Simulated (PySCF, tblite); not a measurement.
Isomers of C6H5NP2, one GFN2-xTB conformer each. Single-point energies are computed at PBE0/pcSseg-1 (PySCF, gas phase, no added dispersion term), electronic only.

```
        SMILES  GFN2-xTB relative energy (kJ/mol)
  Cc1cpcpc1C#N                                0.7
Cc1pcc(C#N)cp1                               19.7
  Cc1pccpc1C#N                                7.1
Cc1cpc(C#N)pc1                                0.0
  Cc1pcpcc1C#N                               12.0
```

Q: What does PBE0/pcSseg-1 give for the same structures?

A: 
```json
{"SMILES": "Cc1cpcpc1C#N", "PBE0/pcSseg-1 E (Eh)": "-968.40541", "PBE0/pcSseg-1 (kJ/mol)": "0.0", "GFN2-xTB (kJ/mol)": "0.7", "point group": "–"}
{"SMILES": "Cc1cpc(C#N)pc1", "PBE0/pcSseg-1 E (Eh)": "-968.40525", "PBE0/pcSseg-1 (kJ/mol)": "0.4", "GFN2-xTB (kJ/mol)": "0.0", "point group": "Cs"}
{"SMILES": "Cc1pcpcc1C#N", "PBE0/pcSseg-1 E (Eh)": "-968.40215", "PBE0/pcSseg-1 (kJ/mol)": "8.6", "GFN2-xTB (kJ/mol)": "12.0", "point group": "near Cs"}
{"SMILES": "Cc1pccpc1C#N", "PBE0/pcSseg-1 E (Eh)": "-968.39988", "PBE0/pcSseg-1 (kJ/mol)": "14.5", "GFN2-xTB (kJ/mol)": "7.1", "point group": "Cs"}
{"SMILES": "Cc1pcc(C#N)cp1", "PBE0/pcSseg-1 E (Eh)": "-968.39959", "PBE0/pcSseg-1 (kJ/mol)": "15.3", "GFN2-xTB (kJ/mol)": "19.7", "point group": "Cs"}
```

GFN2-xTB puts Cc1cpc(C#N)pc1 lowest instead; measured from each level's own lowest isomer, the values differ by up to 7.4 kJ/mol (Cc1pccpc1C#N: 7.1 against 14.5). Neighbours about 10 kJ/mol apart or less (Cc1cpcpc1C#N and Cc1cpc(C#N)pc1; Cc1cpc(C#N)pc1 and Cc1pcpcc1C#N; Cc1pcpcc1C#N and Cc1pccpc1C#N; Cc1pccpc1C#N and Cc1pcc(C#N)cp1) can change places with a better method, another conformer or zero-point energy.

Q: Which frontier levels, dipoles and rotational constants go with these structures?

A: 
```json
{"SMILES": "Cc1cpcpc1C#N", "HOMO (eV, PBE0/pcSseg-1)": "-7.73", "LUMO (eV)": "-2.97", "dipole (D)": "3.67", "A, B, C (MHz)": "2028, 1027, 684.4"}
{"SMILES": "Cc1cpc(C#N)pc1", "HOMO (eV, PBE0/pcSseg-1)": "-7.86", "LUMO (eV)": "-2.77", "dipole (D)": "6.73", "A, B, C (MHz)": "2468, 881.5, 652.2"}
{"SMILES": "Cc1pcpcc1C#N", "HOMO (eV, PBE0/pcSseg-1)": "-7.68", "LUMO (eV)": "-2.65", "dipole (D)": "2.60", "A, B, C (MHz)": "1807, 1078, 677.9"}
{"SMILES": "Cc1pccpc1C#N", "HOMO (eV, PBE0/pcSseg-1)": "-7.51", "LUMO (eV)": "-3.02", "dipole (D)": "3.98", "A, B, C (MHz)": "1749, 1185, 709.6"}
{"SMILES": "Cc1pcc(C#N)cp1", "HOMO (eV, PBE0/pcSseg-1)": "-7.89", "LUMO (eV)": "-2.64", "dipole (D)": "3.91", "A, B, C (MHz)": "2482, 837.1, 628.4"}
```

Q: What happens when harmonic zero-point energies from GFN2-xTB frequencies are added?

A: 
| SMILES | ZPE (kJ/mol) | electronic (kJ/mol) | with ZPE (kJ/mol) |
| --- | --- | --- | --- |
| Cc1cpcpc1C#N | 241.0 | 0.0 | 0.0 |
| Cc1cpc(C#N)pc1 | 241.0 | 0.4 | 0.4 |
| Cc1pcpcc1C#N | 240.5 | 8.6 | 8.1 |
| Cc1pccpc1C#N | 240.4 | 14.5 | 13.9 |
| Cc1pcc(C#N)cp1 | 240.0 | 15.3 | 14.3 |

The zero-point energies span 1.0 kJ/mol. The order is unchanged.

Wall time of the runs with 14 atoms in the input, where recorded: PBE0/pcSseg-1 NMR shielding in PySCF (5 runs), 32 s to 1.9 min each. They ran on one thread of various Arm Neoverse and Intel Xeon processors (where recorded). The times give a sense of scale. Some hosts were shared with other jobs, which can slow a run.
